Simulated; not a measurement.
All-electron atom: Bi II in [Xe] 4f14 5d9 6s2 6p2 6d1 (not the ground configuration). Method: Dirac Kohn-Sham, PBEsol, spin-unpolarised, spherical densities, finite nucleus; open shells are shared between the two j in proportion to 2j + 1; Fermi nuclear charge, rms radius 5.5211 fm; computed with a radial shooting solver on a logarithmic mesh with Libxc functionals.

X-ray form factor f0, the Fourier transform of the density (f0(0) = 82):

sin(theta)/lambda (1/angstrom)  f0 (electrons)
0.05                                    80.672
0.1                                     77.575
0.15                                    73.831
0.2                                     69.911
0.25                                    66.036
0.3                                     62.323
0.4                                     55.557
0.5                                     49.714
0.6                                     44.742
0.8                                     36.859
1                                       30.767
1.25                                    24.804
1.5                                     20.455
2                                       15.526

Cost: the calculation behind this needed 0.23 s (wall time) on one thread (processor not recorded).
